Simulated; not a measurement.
Si V, configuration [Ne] (the NIST ground configuration). All-electron calculation, scalar-relativistic Kohn-Sham, BP86, spin-polarised, spherical densities, point nucleus. Program: a radial shooting solver on a logarithmic mesh with Libxc functionals.

Local quantities along the radius. ELF = 1/(1 + alpha^2) is the electron localisation function; alpha = (tau - tau_W)/tau_unif compares the Pauli kinetic energy density with that of the uniform gas (summed over spins); r v_xc is r times the local exchange-correlation potential of spin up (hartree bohr); s = |grad rho|/(2 (3 pi^2)^(1/3) rho^(4/3)) is the reduced gradient. tau is taken from the large components.

r (bohr),ELF,alpha,r v_xc,s
0.004858,1.000,0.009091,-0.09528,0.4188
0.005934,1.000,0.009406,-0.1069,0.4177
0.007247,1.000,0.009836,-0.1208,0.4184
0.008852,1.000,0.01041,-0.1374,0.4211
0.01081,1.000,0.01119,-0.1570,0.4258
0.01321,1.000,0.01223,-0.1800,0.4327
0.01613,1.000,0.01366,-0.2066,0.4423
0.0197,1.000,0.01565,-0.2370,0.4551
0.02406,1.000,0.01850,-0.2712,0.4718
0.02939,0.999,0.02272,-0.3088,0.4934
0.0359,0.999,0.02923,-0.3490,0.5213
0.04384,0.998,0.03979,-0.3904,0.5572
0.05355,0.997,0.05795,-0.4308,0.6035
0.06541,0.992,0.09141,-0.4674,0.6626
0.07989,0.976,0.1578,-0.4965,0.7361
0.09758,0.918,0.2986,-0.5148,0.8203
0.1192,0.733,0.6031,-0.5208,0.8936
0.1456,0.417,1.183,-0.5159,0.8942
0.1778,0.228,1.838,-0.5066,0.7353
0.2172,0.234,1.809,-0.5349,0.4692
0.2652,0.417,1.181,-0.6340,0.3117
0.324,0.670,0.7023,-0.7391,0.3158
0.3957,0.813,0.4803,-0.8181,0.4046
0.4833,0.864,0.3968,-0.8585,0.5364
0.5903,0.869,0.3888,-0.8518,0.7171
0.721,0.833,0.4472,-0.7934,0.9855
0.8806,0.730,0.6082,-0.6865,1.424
1.076,0.502,0.9958,-0.5444,2.211
1.314,0.198,2.015,-0.3823,3.764
1.605,0.036,5.197,-0.2333,7.160
1.96,0.003,17.69,-0.2250,15.56

On this mesh the ELF has minima near r = 0.20 bohr, which separate the shells, and maxima near 0.53 (0.87).

Cost: the run behind this took 0.07 s of wall time on one thread (processor not recorded).
